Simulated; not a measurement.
Program: an electronic-structure code.

A structure relaxed at PBE0-D4/def2-TZVP, charge 0, multiplicity 1:

Cartesian coordinates in Å:
```
C 1.258 1.701 0.317
Si -0.385 0.992 -0.206
N -0.693 -0.575 0.478
Si -0.629 -2.092 -0.295
F 0.853 -2.704 -0.328
H 1.415 2.683 -0.138
H 2.077 1.046 0.013
H 1.306 1.825 1.402
H -1.469 1.928 0.201
H -0.426 0.800 -1.679
H -0.812 -0.604 1.482
H -1.452 -3.065 0.460
H -1.042 -1.937 -1.705
```

Problem. Give its formula and SMILES.

Solution. CH8FNSi2, `C[SiH2]N[SiH2]F`.

Problem. Point group (tolerance 0.08 Å, 0.16 Å for H)?

Solution. C1.

Problem. Summarise the bond lengths by kind.

Solution. 1 × C–Si 1.864 Å; 3 × C–H 1.092 to 1.093 Å; 2 × N–Si 1.704 to 1.738 Å; 4 × H–Si 1.478 to 1.489 Å; 1 × H–N 1.011 Å; 1 × F–Si 1.604 Å.

Wall time of a run on this molecule: PBE0-D4/def2-TZVP vibrational analysis, 1.8 min. It ran on 4 threads of Intel Xeon Platinum 8581C. Shared host; development build.
